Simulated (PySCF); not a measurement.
Species: C4H5B.
Atom-mapped SMILES: `[BH:1]1[CH:2]=[CH:3][CH:4]=[CH:5]1` (hydrogens: H6 on B1; H7 on C2; H8 on C3; H9 on C4; H10 on C5)

Computed by this run: PBE0-D3(BJ)/def2-SVP geometry optimisation, gas phase in PySCF; density fitting, grid level 1; the optimiser is geomeTRIC in internal coordinates, started from a GFN2-xTB structure.

Geometry at step 1:
```
atom  x, y, z in Å
B1     -0.0981    1.1998    0.0517
C2     -1.2808    0.1818   -0.2151
C3     -0.7009   -1.0297   -0.2774
C4      0.7922   -0.9526   -0.0773
C5      1.2098    0.3103    0.1194
H6     -0.1769    2.4016    0.1772
H7     -2.3532    0.3458   -0.3341
H8     -1.2113   -1.9851   -0.4502
H9      1.4240   -1.8491   -0.0980
H10     2.2536    0.5832    0.2840
```

**Question.** What forces act on the atoms?

**Answer.** 
```json
{"atom": "B1", "Fx (eV/Å)": "-0.010", "Fy (eV/Å)": "0.157", "Fz (eV/Å)": "0.016"}
{"atom": "C2", "Fx (eV/Å)": "0.018", "Fy (eV/Å)": "-0.002", "Fz (eV/Å)": "0.002"}
{"atom": "C3", "Fx (eV/Å)": "-0.073", "Fy (eV/Å)": "-0.092", "Fz (eV/Å)": "-0.019"}
{"atom": "C4", "Fx (eV/Å)": "0.084", "Fy (eV/Å)": "-0.083", "Fz (eV/Å)": "0.002"}
{"atom": "C5", "Fx (eV/Å)": "-0.018", "Fy (eV/Å)": "-0.006", "Fz (eV/Å)": "-0.002"}
{"atom": "H6", "Fx (eV/Å)": "0.004", "Fy (eV/Å)": "-0.070", "Fz (eV/Å)": "-0.007"}
{"atom": "H7", "Fx (eV/Å)": "0.016", "Fy (eV/Å)": "0.013", "Fz (eV/Å)": "0.004"}
{"atom": "H8", "Fx (eV/Å)": "0.034", "Fy (eV/Å)": "0.036", "Fz (eV/Å)": "0.007"}
{"atom": "H9", "Fx (eV/Å)": "-0.038", "Fy (eV/Å)": "0.033", "Fz (eV/Å)": "-0.001"}
{"atom": "H10", "Fx (eV/Å)": "-0.018", "Fy (eV/Å)": "0.013", "Fz (eV/Å)": "-0.001"}
```

The largest, 0.16 eV/Å, acts on B1; the rms over all components is 0.046 eV/Å. The forces sum to zero within rounding, as they must for an isolated molecule in no field.

**Question.** Give the force on B1 in Eh/bohr and in nN.

**Answer.** 0.158 eV/Å ÷ 51.422 = 0.00307 Eh/bohr, and 0.158 eV/Å × 1.602 = 0.25 nN.

**Question.** How far is this geometry from the end of the optimisation?

**Answer.** 0.001 eV above it, and 0.002 Å rms away after alignment. The bonds farthest from their final lengths, with half the difference of the two atoms' forces along the bond (positive lengthens):

```
 bond  now (Å)  final (Å)  force along bond (eV/Å)
B1–H6    1.211      1.208                    -0.11
C3–C4    1.508      1.510                    +0.08
C3–H8    1.097      1.095                    -0.08
```

What follows is the cost of the whole optimisation. The run took 7.9 s of wall time on one thread of an Intel Xeon 6975P-C, shared host with 192 logical CPUs at a one-minute load of 76, and the process peaked at 0.43 GiB of memory.
